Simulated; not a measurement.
Reactions of BrCl₃Sn, SMILES `[Cl][Sn]([Cl])([Cl])[Br]`.

Gas-phase electronic energies from the program, PBE0-D4/def2-TZVP geometries. CCSD(T)/CBS adds triple-zeta CCSD(T) − MP2 to the extrapolated MP2 energy (def2 sets, frozen cores). This one scheme is used for every species. DFT in def2-TZVPP. B3LYP here is the variant with VWN-RPA as its local correlation; programs differ in this. def2 core potentials past Kr. For Br, Ge, I, In, Sn, Ti outer-core shells are correlated without core-valence functions, which leaves a few kJ/mol of doubt a bond. Scalar relativity is left out up to krypton. One conformer a species, not always the lowest.

```tsv
reaction	CCSD(T)/CBS(def2) (kJ/mol)
`[Cl][Sn]([Cl])([Cl])[Br]` + `BC(F)[SiH3]` → `[F][Sn]([Cl])([Cl])[Cl]` + `BC([SiH3])Br`	-5
`[Cl][Sn]([Cl])([Cl])[Br]` + `[CH3][Sn]([OH])([OH])[OH]` → `[CH3][Sn]([Cl])([Cl])[Cl]` + `[OH][Sn]([OH])([OH])[Br]`	-14
`[Cl][Sn]([Cl])([Cl])[Br]` + `C=COCCO` → `[OH][Sn]([Cl])([Cl])[Br]` + `C=COCCCl`	39
`[Cl][Sn]([Cl])([Cl])[Br]` + `C=CC=C` → `[Cl][SnH]([Cl])[Br]` + `C=CC(=C)Cl`	?
`[Cl][Sn]([Cl])([Cl])[Br]` + `[F][Ti]([F])([F])[I]` → `[Cl][Sn]([Cl])([Cl])[I]` + `[F][Ti]([F])([F])[Br]`	-24
`[Cl][Sn]([Cl])([Cl])[Br]` + H–F → `[F][Sn]([Cl])([Cl])[Cl]` + HBr	57
`[Cl][Sn]([Cl])([Cl])[Br]` + `BN(C)CC` → `CC[N](C)[Sn]([Cl])([Cl])[Cl]` + `BBr`	?
`[Cl][Sn]([Cl])([Cl])[Br]` + `[CH3][GeH2][SH]` → `[SH][Sn]([Cl])([Cl])[Cl]` + `[CH3][GeH2][Br]`	?
`[Cl][Sn]([Cl])([Cl])[Br]` + `N#C[Si](Cl)(Cl)Cl` → `N#[C][Sn]([Cl])([Cl])[Cl]` + `Cl[Si](Cl)(Cl)Br`	32
`[Cl][Sn]([Cl])([Cl])[Br]` + `[Cl][InH2]` → tin tetrachloride + `[Br][InH2]`	-1
```

Task: Fill in the missing values. (An estimate is asked.)

Result: The calculation gave: `[Cl][Sn]([Cl])([Cl])[Br]` + `C=CC=C` → `[Cl][SnH]([Cl])[Br]` + `C=CC(=C)Cl`: +133.4 kJ/mol; `[Cl][Sn]([Cl])([Cl])[Br]` + `BN(C)CC` → `CC[N](C)[Sn]([Cl])([Cl])[Cl]` + `BBr`: +146.5 kJ/mol; `[Cl][Sn]([Cl])([Cl])[Br]` + `[CH3][GeH2][SH]` → `[SH][Sn]([Cl])([Cl])[Cl]` + `[CH3][GeH2][Br]`: -6.8 kJ/mol.

Largest T1 diagnostic: 0.023, for `[F][Ti]([F])([F])[I]`.

Wall-clock times of runs on species here (2 to 16 atoms): PBE0-D4/def2-TZVPP single point (30 runs), 0.15 to 12 s each on 2 to 5 threads, plus one NVIDIA H100 GPU for 3 of the runs; PBE0-D4/def2-TZVP vibrational analysis (25 runs), 1.2 s to 17 min each on 2 to 5 threads, plus one NVIDIA H100 GPU for 2 of the runs. They ran on various AMD EPYC, Arm Neoverse and Intel Xeon processors (where recorded). Some hosts and some GPUs were shared, and the program was a development build.
